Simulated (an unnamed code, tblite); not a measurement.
Cost and result up the ladder for fac-CrBr3(py)3 (C₁₅H₁₅Br₃CrN₃) (37 atoms). Total charge 0; quartet. Geometry: PBE-D4/def2-SVP.

```xyz
37

Cr   -1.5775   -0.8646   -0.3425
Br   -1.7782   -3.0149   -1.4746
N    -1.1971    1.0222    0.6016
C     0.0542    1.5098    0.7444
C     0.3195    2.7480    1.3391
C    -0.7584    3.5145    1.8055
C    -2.0565    3.0059    1.6602
C    -2.2395    1.7568    1.0541
H     0.8703    0.8771    0.3649
H     1.3578    3.0980    1.4290
H    -0.5877    4.4948    2.2761
H    -2.9346    3.5669    2.0106
H    -3.2329    1.3062    0.9120
Br   -3.1079   -1.4333    1.4769
N    -0.1905   -0.1914   -1.8854
C     0.6958   -1.0172   -2.4797
C     1.5686   -0.5938   -3.4898
C     1.5163    0.7386   -3.9182
C     0.5782    1.5923   -3.3213
C    -0.2563    1.0896   -2.3179
H     0.6529   -2.0694   -2.1652
H     2.2657   -1.3157   -3.9386
H     2.1824    1.1019   -4.7157
H     0.4742    2.6411   -3.6341
H    -1.0424    1.7095   -1.8644
Br   -3.3415    0.1989   -1.6617
N    -0.0036   -1.6787    0.9395
C     0.0872   -1.2464    2.2191
C     1.0274   -1.7502    3.1234
C     1.9064   -2.7578    2.7020
C     1.7951   -3.2276    1.3877
C     0.8261   -2.6678    0.5455
H    -0.6570   -0.5007    2.5300
H     1.0488   -1.3612    4.1514
H     2.6510   -3.1822    3.3928
H     2.4370   -4.0358    1.0090
H     0.6468   -3.0632   -0.4658
```

The unnamed code on 2 threads of AMD EPYC 7R13 on a shared host and a share (18 GiB) of an NVIDIA H100 80GB HBM3; xTB runs through tblite. Times are rough, summed over both states, and most runs start from the orbitals of an earlier one. PBE0-D4/def2-TZVP serves as the yardstick here, not as an exact answer. The other state is a quintet.

The xTB rows come from tblite. Single mean-field runs in def2-TZVP are fitted with def2-universal-jkfit. HOMO above LUMO, or a gap near zero within one spin, warns that the state may not be the lowest or that an electron is smeared out. The order of the spin states hangs on the level: the triplet lies 0.26 eV below the quintet at PBE-D4/def2-TZVP, but 0.05 eV above it at PBE0-D4/def2-TZVP. The triplet is doubtful at PBE0-D4/def2-TZVP (⟨S²⟩ 3.05, where a pure state has 2.00).

Raw xTB energies of ions are shifted by several eV, and xTB has no spin-polarisation term.

```csv
level,functions,wall time
GFN1-xTB,138,-
GFN2-xTB,123,-
PBE-D4/def2-TZVP,837,45 s
r2SCAN-D4/def2-TZVP (with forces),837,60 s
PBE0-D4/def2-TZVP (with forces),837,74 s
```

**Question.** Estimate what each level gives for the vertical IE (eV).

**Answer.** 
```json
{"level": "GFN1-xTB", "vertical IE (eV)": "12.40", "difference from PBE0-D4/def2-TZVP (eV)": "4.84", "remarks": "–"}
{"level": "GFN2-xTB", "vertical IE (eV)": "12.12", "difference from PBE0-D4/def2-TZVP (eV)": "4.55", "remarks": "–"}
{"level": "PBE-D4/def2-TZVP", "vertical IE (eV)": "7.20", "difference from PBE0-D4/def2-TZVP (eV)": "-0.36", "remarks": "gap within one spin near zero (+1 quintet), lower spin may lie lower (+1 quintet)"}
{"level": "r2SCAN-D4/def2-TZVP (with forces)", "vertical IE (eV)": "7.37", "difference from PBE0-D4/def2-TZVP (eV)": "-0.19", "remarks": "gap within one spin near zero (+1 quintet)"}
{"level": "PBE0-D4/def2-TZVP (with forces)", "vertical IE (eV)": "7.56", "difference from PBE0-D4/def2-TZVP (eV)": "0.00", "remarks": "–"}
```
